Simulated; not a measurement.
System: SnCl2, charge 0, triplet. SnCl2 (SMILES [Cl][Sn][Cl], triplet).
B3LYP-D3(BJ)/def2-TZVP minimum from the program:
```
Sn
Cl 1 2.3820
Cl 1 2.3820 2 119.10
```
Charge 0, spin multiplicity 3.

Property: atomisation energy (electronic, to ground-state atoms), in kcal/mol. Radicals and triplets start from unrestricted determinants; spin-orbit coupling is neglected. Cores are frozen in correlated methods (noble-gas shells, and filled d and f shells in the p block). Past Kr the def2 sets carry scalar-relativistic core potentials. CBS(X,Y): correlation extrapolated as X^-3, Hartree-Fock from the larger set. A bracket is a step between two methods taken in the basis named. Spin-orbit terms, left out, reach several kcal/mol for Br and I, and more for heavier atoms. The triplet is an excited state of SnCl2, whose ground state is a singlet, so these energies are smaller than those of ground-state SnCl2. The state is the lowest triplet solution found.

CCSD(T)/CBS(def2-TZVPP,def2-QZVPP) + [CCSDT(Q) - CCSD(T)]/def2-SVP gives 125.5 kcal/mol.

Question: What does PBE/def2-TZVPD give here, and how do the other levels compare?

Answer: PBE gives 128.4 kcal/mol, 2.9 kcal/mol above it. Differences of the others: r2SCAN/def2-TZVPD 2.6; B3LYP/def2-TZVPD -9.7; PBE0/def2-TZVPD -2.7; wB97M-V/def2-TZVPD -3.9; CCSD(T)/CBS(def2-TZVPP,def2-QZVPP) -0.7 kcal/mol.
